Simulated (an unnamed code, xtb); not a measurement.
One start, two levels: Hf(OH)4 (intended: SMILES [OH][Hf]([OH])([OH])[OH]), all coordinates scaled by 1.25.

```xyz
9

Hf     0.2493    -0.0647    -0.1316
O     -0.0693     0.3643    -2.4079
H     -0.9687     1.1294    -2.6484
O      0.6472     1.8694     1.1153
H     -0.3387     2.1585     1.7481
O     -1.8797    -0.7732     0.5322
H     -2.1637    -1.8429     0.0535
O      1.8667    -1.6417     0.4716
H      2.6569    -1.1993     1.2671
```
Charge 0, spin multiplicity 1.

With GFN2-xTB as run in xtb 6.7.1 the first stationary point (minimum) lies 129.7 kcal/mol below the start; the intended bonds are there; point group S4.

### Question
What does PBE0/def2-TZVP with def2 ECPs, restricted (unnamed code) give from the same start?

### Answer
The same bonding: the first stationary point (minimum) lies 197.7 kcal/mol below the start; the intended bonds are there (four Hf–O, four O–H); point group S4.
Bond lengths (Å): Hf1–O2 1.936, Hf1–O4 1.936, Hf1–O6 1.936, Hf1–O8 1.936, O2–H3 0.951, O4–H5 0.951, O6–H7 0.951, O8–H9 0.951; angles (°): O2–Hf1–O4 109.4, O2–Hf1–O6 109.7, O2–Hf1–O8 109.4, O4–Hf1–O6 109.3, O4–Hf1–O8 109.7, O6–Hf1–O8 109.3, Hf1–O2–H3 155.4, Hf1–O4–H5 155.3, Hf1–O6–H7 155.4, Hf1–O8–H9 155.4. Spin–orbit coupling is left out, which matters for heavy atoms. Bonds are judged by distance (1.2 times the sum of covalent radii, 1.32 for bridging hydrogen, 1.5 where pieces are held stiffly; atoms across a flat four-ring of two O, N, S or halogen bridges, and doubly bridged s-block atoms, are not joined).
